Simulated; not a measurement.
Polarisability of the chromium ion Cr2+, [Ar] 3d4, at imaginary frequency. Calculated with a radial shooting solver on a logarithmic mesh with Libxc functionals: scalar-relativistic Kohn-Sham, LDA (Slater exchange, VWN5 correlation), spin-polarised, spherical densities, finite nucleus; open shells are filled with parallel spins first; Fermi nuclear charge, rms radius 3.6452 fm. Response by self-consistent Sternheimer equations with the Hartree and adiabatic LDA kernel, the relativistic mass of each level held fixed and spin-orbit coupling left out.

w (hartree),alpha1(iw) (bohr^3)
0.00266,4.603
0.0143,4.600
0.0360,4.584
0.0697,4.534
0.118,4.415
0.186,4.185
0.280,3.814
0.413,3.320
0.605,2.759
0.892,2.175
1.35,1.584
2.12,1.010
3.59,0.5191
6.94,0.1920
17.5,0.04151

Static values: alpha1 = 4.603 bohr^3 (0.6820 angstrom^3; uncoupled 5.622). C6 = 13.83, triple-dipole C9 = 41.59 atomic units. One-pole (London) frequency 4 C6 / (3 alpha1^2) = 0.870 hartree, against 0.895 for minus the highest occupied eigenvalue.

The run behind this took 0.44 s on one thread (processor not recorded).
